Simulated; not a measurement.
The gradient vanishes at this geometry of I3Si.

```xyz
4

I     -1.9811    -1.2470    -0.3001
Si    -0.0247    -0.0110     0.5729
I      2.0861    -1.0961    -0.1238
I     -0.0804     2.3541    -0.1490
```
Charge 0, spin multiplicity 2.

**Question.** Is this stationary point a minimum or a saddle point for PBE/def2-TZVP with def2 ECPs, unrestricted? Give the evidence from the Hessian.

**Answer.** Minimum. Vibrational wavenumbers (cm⁻¹): 64, 64, 104, 252, 373, 373. At this point <S²> = 0.75. Spin–orbit coupling is left out, which matters for heavy atoms.
